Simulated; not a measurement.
All-electron atom: the dubnium ion Db3+ in [Rn] 5f14 6d2 (the NIST ground configuration).

All-electron calculation, scalar-relativistic Kohn-Sham, LDA (Slater exchange, Perdew-Wang correlation), spin-polarised, spherical densities, point nucleus; open shells are filled with parallel spins first (spin-orbit coupling, left out, can overturn this in heavy ions). Program: a radial shooting solver on a logarithmic mesh with Libxc functionals.

Energy parts (eV):
| part | energy |
|---|---|
| total | -1074818.61 |
| kinetic | 1365458.84 |
| electron-nucleus | -2812135.98 |
| Hartree | 387773.00 |
| exchange-correlation | -15914.47 |

Orbitals (lengths in bohr, moments of r in powers of bohr; <r^-3> diverges for s and p1/2; r(90%) holds 90 % of the orbital's charge):
| orbital | occ. | eigenvalue (eV) | r(90%) | <r^-3> |
|---|---|---|---|---|
| 1s up | 1 | -162285.6 | 0.0208 | - |
| 1s down | 1 | -162285.6 | 0.0208 | - |
| 2s up | 1 | -32051.78 | 0.0728 | - |
| 2s down | 1 | -32051.74 | 0.0728 | - |
| 2p up | 3 | -25021.34 | 0.0743 | 85480 |
| 2p down | 3 | -25021.30 | 0.0743 | 85480 |
| 3s up | 1 | -8441.492 | 0.177 | - |
| 3s down | 1 | -8441.476 | 0.177 | - |
| 3p up | 3 | -6548.884 | 0.192 | 21880 |
| 3p down | 3 | -6548.868 | 0.192 | 21880 |
| 3d up | 5 | -5259.998 | 0.181 | 2101 |
| 3d down | 5 | -5259.970 | 0.181 | 2101 |
| 4s up | 1 | -2333.944 | 0.367 | - |
| 4s down | 1 | -2333.909 | 0.367 | - |
| 4p up | 3 | -1720.842 | 0.409 | 6159 |
| 4p down | 3 | -1720.809 | 0.409 | 6159 |
| 4d up | 5 | -1229.978 | 0.431 | 552.3 |
| 4d down | 5 | -1229.939 | 0.431 | 552.3 |
| 4f up | 7 | -749.5610 | 0.429 | 128.8 |
| 4f down | 7 | -749.5252 | 0.429 | 128.8 |
| 5s up | 1 | -581.2219 | 0.723 | - |
| 5s down | 1 | -581.1473 | 0.723 | - |
| 5p up | 3 | -381.1080 | 0.836 | 1670 |
| 5p down | 3 | -381.0399 | 0.836 | 1670 |
| 5d up | 5 | -208.4199 | 0.977 | 127.9 |
| 5d down | 5 | -208.3412 | 0.977 | 127.9 |
| 5f up | 7 | -50.9434 | 1.40 | 18.06 |
| 5f down | 7 | -50.6829 | 1.39 | 18.19 |
| 6s up | 1 | -112.1882 | 1.57 | - |
| 6s down | 1 | -111.7208 | 1.56 | - |
| 6p up | 3 | -64.4989 | 2.01 | 271.0 |
| 6p down | 3 | -63.6035 | 2.00 | 275.7 |
| 6d up | 2 | -28.2876 | 3.05 | 10.80 |
| 6d down | 0 | -26.9384 | 3.06 | 10.98 |
| 6f up | 0 | -10.0983 | 6.34 | 0.4290 |
| 6f down | 0 | -9.5013 | 6.77 | 0.3236 |
| 7s up | 0 | -29.4665 | 3.67 | - |
| 7s down | 0 | -28.1221 | 3.73 | - |
| 7p up | 0 | -19.8374 | 4.72 | 45.87 |
| 7p down | 0 | -18.9077 | 4.84 | 42.02 |
| 7d up | 0 | -11.3452 | 6.90 | 2.446 |
| 7d down | 0 | -11.0069 | 7.08 | 2.256 |

The highest occupied level is 6d up at -28.288 eV. The configuration is held as typed, so some empty levels lie below it. Spin moment in Bohr magnetons: 2. For comparison, the ionisation energy in NIST's Atomic Spectra Database is 33 eV (theoretical). In exact Kohn-Sham theory the highest level is minus the ionisation energy, but local and semilocal functionals leave it too shallow, through self-interaction and a potential that decays too fast; potentials with the right tail come closer.

Run time: the calculation behind this needed 0.43 s of wall time on one thread (processor not recorded).
